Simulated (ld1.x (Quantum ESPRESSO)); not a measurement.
# Cutoff test, Po, TM

ld1.x (Quantum ESPRESSO) 7.5 input, shortened:

```
&input
   title='Po', zed=84., rel=2, dft='PZ', iswitch=3,
   config='[Xe] 4f14 5d10 6s2 6p2', rel_dist='average'
 /
 &inputp
   pseudotype=2, tm=.true., lloc=0,
   nlcc=.true., new_core_ps=.true., rcore=1.05
 /
2
6P  2  1   2.00   0.00  1.80  1.80  0.0
6S  1  0   2.00   0.00  1.70  1.70  0.0
 &test
   configts(1)='6s2 6p2'
 /
```

Open shells are filled in proportion to 2j + 1 (rel_dist='average').

The pseudo-atom Hamiltonian at the reference potential is diagonalised in spherical Bessel functions j_l(qr) that vanish at 20 bohr, with q² up to the cutoff. All-electron valence levels (Ry): 6p1/2 -1.7552, 6p3/2 -1.5144, 6s -2.5183.

How do the lowest levels (Ry) of each channel move with the cutoff, and are there ghosts?

```csv
cutoff (Ry),p1/2 #1,p3/2 #1,p3/2 #2,s #1,s #2,d #1,d #2,f #1,f #2,Σ f·Δε (mRy)
8,-1.7217,-1.3668,-0.4985,-2.4517,-0.7644,-0.9738,-0.3700,-0.3421,-0.1892,351.9
15,-1.7471,-1.4102,-0.5079,-2.4926,-0.7796,-0.9796,-0.3713,-0.3434,-0.1899,195.4
30,-1.7529,-1.5080,-0.5303,-2.5146,-0.7841,-0.9930,-0.3744,-0.3438,-0.1901,17.3
45,-1.7544,-1.5133,-0.5317,-2.5164,-0.7847,-0.9937,-0.3746,-0.3439,-0.1901,5.8
70,-1.7551,-1.5139,-0.5318,-2.5181,-0.7850,-0.9942,-0.3747,-0.3439,-0.1902,1.2
100,-1.7551,-1.5142,-0.5319,-2.5183,-0.7851,-0.9943,-0.3747,-0.3439,-0.1902,0.3
400,-1.7552,-1.5144,-0.5319,-2.5183,-0.7851,-0.9943,-0.3747,-0.3439,-0.1902,0.0
```

Result: ghost state, extra bound levels that the all-electron valence spectrum of the same l lacks: d at -13.5 eV (a true bound ghost makes a file unfit for plane-wave use); 10 mRy is reached at 35 Ry and 1 mRy at 80 Ry.

The run behind this took 2.9 s of wall time on one thread (processor not recorded).
